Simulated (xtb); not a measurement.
CH₂, charge +1, doublet, at a GFN2-xTB geometry (a state made from the parent by changing its charge; the spin is typed, not shown lowest), atoms displaced at random by about 0.06 Å a coordinate; GFN2-xTB (xtb).

Starting point, a job that works:

The xtb input:
```
$ xtb mol.xyz --gfn 2 --chrg 1 --uhf 1 --ohess --json

# file mol.xyz
3

C     -0.06374302    -0.08960002    -0.02406521
H     -0.00852906    -0.12754285    -1.09666009
H     -0.11142239    -0.09098228     1.20748349
```

It converges to -2.37225 Eh.

Edit:
```diff
-$ xtb mol.xyz --gfn 2 --chrg 1 --uhf 1 --ohess --json
+$ xtb mol.xyz --gfn 2 --chrg 1 --uhf 1 --ohess --solvent --json
```

### Question
What happens when this is run?

### Answer
An option is misspelt. The program ignores the option; the run is otherwise unchanged.

Edit:
```diff
-$ xtb mol.xyz --gfn 2 --chrg 1 --uhf 1 --ohess --json
+$ xtb mol.xyz --gfn 3 --chrg 1 --uhf 1 --ohess --json
```

### Question
What does the program do after this edit?

### Answer
--gfn 3 names no method. The program accepts it and gives the same energy as the correct input, -2.37225 Eh, so here the slip does no harm.

Edit:
```diff
-$ xtb mol.xyz --gfn 2 --chrg 1 --uhf 1 --ohess --json
+$ xtb mol.xyz --gfn 2 --chrg 1 --uhf 1 --ohess --iterations 3 --json
```

### Question
Predict the outcome of the edited job.

### Answer
--iterations 3 is too few SCF cycles. The run doesn't converge: `-1- scf: Self consistent charge iterator did not converge`.
